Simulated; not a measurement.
Results of a calculation; reference values are marked as such.
La3+, configuration [Xe].

Code: a radial shooting solver on a logarithmic mesh with Libxc functionals. Model: non-relativistic Kohn-Sham, exchange-only B88, spin-polarised, spherical densities, point nucleus; relativity is left out, which matters for an element this heavy.

Energy parts (eV):
total: -223674.06
kinetic: 223674.06
electron-nucleus: -528272.09
Hartree: 86195.80
exchange: -5271.82

Orbitals (lengths in bohr, moments of r in powers of bohr; <r^-3> diverges for s and p1/2; r(max) is where P^2 peaks):
orbital  occ.  eigenvalue (eV)  <r^-3>   r(max)
1s          2        -36951.37       -  0.01766
2s          2        -5736.808       -  0.09721
2p          6        -5421.425    6179  0.07585
3s          2        -1243.538       -   0.2744
3p          6        -1107.880    1198   0.2612
3d         10        -855.1503   198.8   0.2110
4s          2        -267.1456       -   0.6360
4p          6        -216.9951   255.4   0.6473
4d         10        -129.3282   34.92   0.6697
5s          2         -57.1223       -    1.465
5p          6         -43.2263   39.77    1.595

The highest occupied level is 5p at -43.226 eV. The electron density at the nucleus is 1.312e+05 e/bohr^3.

Timing: the run behind this took 0.2 s (wall time) on one thread (processor not recorded).
